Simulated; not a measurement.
A set of 12 reactions (redistribution), with CCSD(T)/CBS values in kJ/mol:

```tsv
reaction	ΔE
`OBCF` + `C[SiH2][SnH2][F]` → `C[SiH2]BO` + `F[CH2][SnH2][F]`	86.8
`[CH3][Zn][Br]` + `CN(C)[Si]Br` → `C[N](C)[Zn][Br]` + `C[Si]Br`	123.7
`N/C=C/[SiH2]Cl` + `S[CH2][GeH3]` → `N/C=C/[SiH3]` + `S[CH2][GeH2][Cl]`	25.9
`[SiH3][SiH2][GeH3]` + `F[CH2][GeH2][Cl]` → `[F][GeH2][SiH2][SiH3]` + `[CH3][GeH2][Cl]`	-170.6
`O[BH][SnH2][F]` + `[OH][GaH][GeH3]` → `O[BH][GaH][GeH3]` + `[OH][SnH2][F]`	69.5
`[CH3][Al]([Cl])[GaH2]` + `CB(Cl)O[SiH3]` → `[SiH3][O][Al]([Cl])[GaH2]` + `CB(C)Cl`	-32.8
`Cl[SiH2][O][GeH3]` + `CNB(F)[SiH3]` → `CNB(F)[SiH2]Cl` + `[SiH3][O][GeH3]`	11.0
`Cl[SiH2][O][GeH3]` + `FB[SiH2][SiH3]` → `F[SiH2][O][GeH3]` + `[SiH3][SiH2]BCl`	-7.6
`FB1OCO1` + `C=[CH][Al]([F])[SiH3]` → `[SiH3]B1OCO1` + `C=[CH][Al]([F])[F]`	-33.4
`[Cl][Ge]([Cl])([Cl])[Br]` + `CC(C)[NH][Hf]([Cl])([Cl])[Cl]` → `CC(C)[NH][Ge]([Cl])([Cl])[Cl]` + `[Cl][Hf]([Cl])([Cl])[Br]`	-33.7
`COBF` + `[OH][SnH2][Br]` → `COBBr` + `[OH][SnH2][F]`	109.9
`Cl[SiH2][O][GeH3]` + `CC[SiH](O)[SiH3]` → `O[SiH]([SiH3])[GeH3]` + `CCO[SiH2]Cl`	98.2
```

Gas-phase electronic energies from the program, PBE0-D4/def2-TZVP geometries. CCSD(T)/CBS adds triple-zeta CCSD(T) − MP2 to the extrapolated MP2 energy (def2 sets, frozen cores). Double bonds are as drawn, so ΔE can hold a change between cis and trans. Functionals use def2-TZVPP. B3LYP here is the variant with VWN-RPA as its local correlation; programs differ in this. def2 core potentials past Kr. For Br, Ga, Ge, Hf, Sn outer-core shells are correlated without core-valence functions, which leaves a few kJ/mol of doubt a bond. Scalar relativity is left out up to krypton. One conformer a species, not always the lowest.

Q: Give the mean, mean absolute and largest difference (level minus CCSD(T)/CBS, kJ/mol) for: PBE-D4, r2SCAN-D4, PBE0-D4, B3LYP-D4, ωB97X-V, B2PLYP, SCS-MP2/def2-TZVPP, CCSD(T)/def2-TZVPP, HF/def2-QZVPP, MP2/def2-QZVPP, SCS-MP2/def2-QZVPP, HF/CBS(def2), MP2/CBS(def2), CCSD/CBS(def2). (Estimate.)

A: The calculation gave: 
| level | mean | mean absolute | largest |
| --- | --- | --- | --- |
| PBE-D4 | 3.0 | 7.4 | -20.1 |
| r2SCAN-D4 | 2.7 | 3.9 | 8.1 |
| PBE0-D4 | 3.4 | 5.8 | 15.1 |
| B3LYP-D4 | 2.2 | 3.8 | 7.2 |
| ωB97X-V | 1.1 | 2.4 | 6.0 |
| B2PLYP | 0.7 | 1.6 | 3.7 |
| SCS-MP2/def2-TZVPP | -0.1 | 3.4 | 11.5 |
| CCSD(T)/def2-TZVPP | 0.7 | 1.8 | 4.2 |
| HF/def2-QZVPP | -0.7 | 9.2 | 19.1 |
| MP2/def2-QZVPP | 0.4 | 4.1 | 11.1 |
| SCS-MP2/def2-QZVPP | -0.7 | 3.2 | 11.6 |
| HF/CBS(def2) | -0.8 | 9.3 | 18.9 |
| MP2/CBS(def2) | 0.4 | 4.0 | -10.6 |
| CCSD/CBS(def2) | -0.2 | 1.5 | -3.9 |

The largest T1 diagnostic in the set is 0.015, for `[SiH3]B1OCO1` (customary mark 0.02).

CCSD(T)/CBS is a level of theory with its own doubt, and the functionals carry their triple-zeta basis error, so these figures describe this set and don't rank the functionals.

Wall times of runs on species here (5 to 16 atoms): PBE-D4/def2-TZVPP single point (45 runs), 1 to 12 s each on 2 to 5 threads, plus one NVIDIA H100 GPU for 5 of the runs; r2SCAN-D4/def2-TZVPP single point (45 runs), 1.6 to 12 s each on 2 to 5 threads, plus one NVIDIA H100 GPU for 5 of the runs; CCSD(T)/def2-QZVPP single point, 30 s on one NVIDIA H100 GPU, with 2 threads; PBE0-D4/def2-TZVP vibrational analysis (35 runs), 45 s to 7.6 min each on 2 to 5 threads, plus one NVIDIA H100 GPU for 4 of the runs. They ran on various AMD EPYC, Arm Neoverse and Intel Xeon processors (where recorded). Some hosts and some GPUs were shared with other jobs. The program was a development build.
